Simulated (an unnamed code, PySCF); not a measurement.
C₄H₁₂ClNSi, singlet, geometry from GFN2-xTB, with bond 8-1 at 1.4 times its length. Base run: CASSCF(2,2)/STO-3G run with PySCF.

PySCF was given this input:
```python
from pyscf import gto, scf, mcscf
import numpy

mol = gto.M(
    atom='''
Si    1.419907    0.709529    0.212515
Cl    1.964216   -0.463459   -1.358706
N     0.003244    0.184043    1.009390
C    -1.321016   -0.092175    0.467604
C    -2.348726    0.179087    1.571782
C    -1.596327    0.824286   -0.721270
C    -1.408124   -1.558200    0.023221
H     1.170053    2.579920   -0.571772
H     2.473524    0.630468    1.215784
H     0.120986   -0.267349    1.903736
H    -2.179445   -0.478864    2.422092
H    -2.267656    1.209129    1.910674
H    -3.356984    0.010219    1.203016
H    -2.608036    0.665526   -1.085808
H    -0.902351    0.617409   -1.531211
H    -1.490285    1.864250   -0.424231
H    -1.217729   -2.221754    0.864534
H    -0.666450   -1.756852   -0.746202
H    -2.394935   -1.778607   -0.375664
''',
    basis='sto-3g',
    charge=0,
    spin=0,
    verbose=4,
)

mf = scf.RHF(mol)
mf.kernel()
mc = mcscf.CASSCF(mf, 2, 2)
mc.fix_spin_(ss=0.0)
mc.kernel()
occ = numpy.linalg.eigvalsh(mc.fcisolver.make_rdm1(mc.ci, mc.ncas, mc.nelecas))[::-1]
ss = mc.fcisolver.spin_square(mc.ci, mc.ncas, mc.nelecas)[0]
print('natural occupations', occ.round(4), ' <S^2>', round(ss, 4))
```

Programs used: unnamed code, PySCF; a row that names a program was run with it.

Variants of this job, named by their change:

| change | ΔE vs base (mEh) | natural occupations | <S^2> of the state |
|---|---|---|---|
| base | 0.000 | 1.87 0.13 | 0.00 |
| fix_spin_ = off | 0.000 | 1.87 0.13 | 0.00 |
| solver = newton | 0.000 | 1.87 0.13 | 0.00 |
| active space = 6 electrons, 8 orbitals | … | … | 0.00 |
| code = unnamed; correction = SC-NEVPT2, all electrons | -287.2 | - | - |
| orbitals = fixed (CASCI) | 38.323 | 1.99 0.01 | 0.00 |
| orbitals = fixed (CASCI); correction = SC-NEVPT2 | … | 1.99 0.01 | 0.00 |
| correction = SC-NEVPT2 | -287.2 | 1.87 0.13 | 0.00 |
| active space = 8 electrons, 6 orbitals | … | … | 0.00 |
| start = MP2 natural orbitals | 0.000 | 1.87 0.13 | 0.00 |
| code = unnamed | 0.043 | - | - |

Problem. Complete the blanks.

Solution. 
- active space = 6 electrons, 8 orbitals, ΔE vs base (mEh): -33.447
- active space = 6 electrons, 8 orbitals, natural occupations: 1.98 1.98 1.88 0.12 0.02 0.01 0.00 0.00
- orbitals = fixed (CASCI); correction = SC-NEVPT2, ΔE vs base (mEh): -273.3
- active space = 8 electrons, 6 orbitals, ΔE vs base (mEh): -14.149
- active space = 8 electrons, 6 orbitals, natural occupations: 2.00 2.00 1.98 1.88 0.13 0.02

Active orbitals are taken around the Fermi level unless the row says otherwise; CASSCF can end in different local minima, and two programs can end on different orbitals. State-averaged rows give the lowest state.
